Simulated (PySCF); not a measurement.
# C12H26B24: Orbital levels and atomic charges

System: C12H26B24 (borane linked).

Cartesian coordinates (Å):
```
  1 C    10.277   -0.001   -0.001
  2 B     9.178    0.000    1.198
  3 B     9.179    1.199   -0.001
  4 C     8.066    0.000    0.000
  5 B     9.177   -0.001   -1.199
  6 B     9.178   -1.199   -0.001
  7 H    11.354   -0.001   -0.002
  8 H     9.183    0.000    2.361
  9 H     9.183    2.361   -0.001
 10 H     9.181   -0.001   -2.362
 11 H     9.181   -2.362    0.000
 12 C     6.618    0.001    0.000
 13 B     5.505   -0.707    0.967
 14 B     5.506    0.967    0.707
 15 C     4.394    0.001    0.000
 16 B     5.505    0.708   -0.966
 17 B     5.506   -0.966   -0.707
 18 H     5.505   -1.394    1.905
 19 H     5.504    1.905    1.394
 20 H     5.504    1.394   -1.904
 21 H     5.504   -1.903   -1.394
 22 C     2.947    0.000    0.001
 23 B     1.836    0.001    1.199
 24 B     1.836    1.198    0.000
 25 C     0.724    0.000    0.001
 26 B     1.836    0.000   -1.198
 27 B     1.836   -1.198    0.001
 28 H     1.839    0.001    2.362
 29 H     1.839    2.361   -0.001
 30 H     1.839    0.000   -2.360
 31 H     1.838   -2.361    0.001
 32 C    -0.723    0.000    0.000
 33 B    -1.836   -0.707    0.967
 34 B    -1.836    0.967    0.708
 35 C    -2.947    0.000   -0.001
 36 B    -1.835    0.708   -0.967
 37 B    -1.836   -0.967   -0.707
 38 H    -1.839   -1.393    1.905
 39 H    -1.839    1.905    1.394
 40 H    -1.838    1.394   -1.905
 41 H    -1.838   -1.906   -1.393
 42 C    -4.394    0.000    0.000
 43 B    -5.506    0.001    1.198
 44 B    -5.506    1.198   -0.001
 45 C    -6.618    0.000    0.000
 46 B    -5.506   -0.001   -1.198
 47 B    -5.505   -1.198    0.000
 48 H    -5.504    0.002    2.360
 49 H    -5.505    2.360   -0.001
 50 H    -5.504   -0.001   -2.360
 51 H    -5.504   -2.361    0.002
 52 C    -8.066    0.000   -0.001
 53 B    -9.178   -0.708    0.967
 54 B    -9.178    0.967    0.708
 55 C   -10.277    0.000   -0.001
 56 B    -9.178    0.708   -0.967
 57 B    -9.178   -0.969   -0.707
 58 H    -9.182   -1.394    1.906
 59 H    -9.182    1.905    1.394
 60 H   -11.354    0.000    0.001
 61 H    -9.183    1.394   -1.905
 62 H    -9.183   -1.907   -1.394
```

Method: B3LYP/6-31G*, gas phase, PySCF, fitting set def2-universal-JFIT up to Ne and JKFIT beyond, grid level 1.

Question: Give the orbital energies near the gap.

Answer: 
```csv
orbital,eV
HOMO-4,-7.77
HOMO-3,-7.74
HOMO-2,-7.72
HOMO-1,-7.61
HOMO,-7.61
LUMO,-0.87
LUMO+1,-0.87
LUMO+2,-0.37
LUMO+3,-0.37
```

Question: Give the partial charges of the non-hydrogen atoms.

Answer: 
```json
{"atom": "C1", "Mulliken": "-0.31", "IAO": "-0.21", "Hirshfeld": "-0.04"}
{"atom": "B2", "Mulliken": "-0.02", "IAO": "-0.02", "Hirshfeld": "0.03"}
{"atom": "B3", "Mulliken": "-0.02", "IAO": "-0.02", "Hirshfeld": "0.03"}
{"atom": "C4", "Mulliken": "-0.03", "IAO": "-0.06", "Hirshfeld": "0.00"}
{"atom": "B5", "Mulliken": "-0.02", "IAO": "-0.02", "Hirshfeld": "0.03"}
{"atom": "B6", "Mulliken": "-0.02", "IAO": "-0.02", "Hirshfeld": "0.03"}
{"atom": "C12", "Mulliken": "-0.07", "IAO": "-0.06", "Hirshfeld": "0.01"}
{"atom": "B13", "Mulliken": "-0.03", "IAO": "-0.02", "Hirshfeld": "0.03"}
{"atom": "B14", "Mulliken": "-0.03", "IAO": "-0.02", "Hirshfeld": "0.03"}
{"atom": "C15", "Mulliken": "-0.08", "IAO": "-0.06", "Hirshfeld": "0.00"}
{"atom": "B16", "Mulliken": "-0.03", "IAO": "-0.02", "Hirshfeld": "0.03"}
{"atom": "B17", "Mulliken": "-0.03", "IAO": "-0.02", "Hirshfeld": "0.03"}
{"atom": "C22", "Mulliken": "-0.08", "IAO": "-0.06", "Hirshfeld": "0.01"}
{"atom": "B23", "Mulliken": "-0.03", "IAO": "-0.02", "Hirshfeld": "0.03"}
{"atom": "B24", "Mulliken": "-0.03", "IAO": "-0.02", "Hirshfeld": "0.03"}
{"atom": "C25", "Mulliken": "-0.08", "IAO": "-0.06", "Hirshfeld": "0.01"}
{"atom": "B26", "Mulliken": "-0.03", "IAO": "-0.02", "Hirshfeld": "0.03"}
{"atom": "B27", "Mulliken": "-0.03", "IAO": "-0.02", "Hirshfeld": "0.03"}
{"atom": "C32", "Mulliken": "-0.08", "IAO": "-0.06", "Hirshfeld": "0.01"}
{"atom": "B33", "Mulliken": "-0.03", "IAO": "-0.02", "Hirshfeld": "0.03"}
{"atom": "B34", "Mulliken": "-0.03", "IAO": "-0.02", "Hirshfeld": "0.03"}
{"atom": "C35", "Mulliken": "-0.08", "IAO": "-0.06", "Hirshfeld": "0.01"}
{"atom": "B36", "Mulliken": "-0.03", "IAO": "-0.02", "Hirshfeld": "0.03"}
{"atom": "B37", "Mulliken": "-0.03", "IAO": "-0.02", "Hirshfeld": "0.03"}
{"atom": "C42", "Mulliken": "-0.08", "IAO": "-0.06", "Hirshfeld": "0.00"}
{"atom": "B43", "Mulliken": "-0.03", "IAO": "-0.02", "Hirshfeld": "0.03"}
{"atom": "B44", "Mulliken": "-0.03", "IAO": "-0.02", "Hirshfeld": "0.03"}
{"atom": "C45", "Mulliken": "-0.07", "IAO": "-0.06", "Hirshfeld": "0.01"}
{"atom": "B46", "Mulliken": "-0.03", "IAO": "-0.02", "Hirshfeld": "0.03"}
{"atom": "B47", "Mulliken": "-0.03", "IAO": "-0.02", "Hirshfeld": "0.03"}
{"atom": "C52", "Mulliken": "-0.03", "IAO": "-0.06", "Hirshfeld": "0.00"}
{"atom": "B53", "Mulliken": "-0.02", "IAO": "-0.02", "Hirshfeld": "0.03"}
{"atom": "B54", "Mulliken": "-0.02", "IAO": "-0.02", "Hirshfeld": "0.03"}
{"atom": "C55", "Mulliken": "-0.31", "IAO": "-0.21", "Hirshfeld": "-0.04"}
{"atom": "B56", "Mulliken": "-0.02", "IAO": "-0.02", "Hirshfeld": "0.03"}
{"atom": "B57", "Mulliken": "-0.02", "IAO": "-0.02", "Hirshfeld": "0.03"}
```

The PySCF run behind this (62 atoms in its input) took 1.7 min of wall time on 4 threads of Arm Neoverse V2, with a peak memory of 3.1 GiB. The host was shared with other jobs.
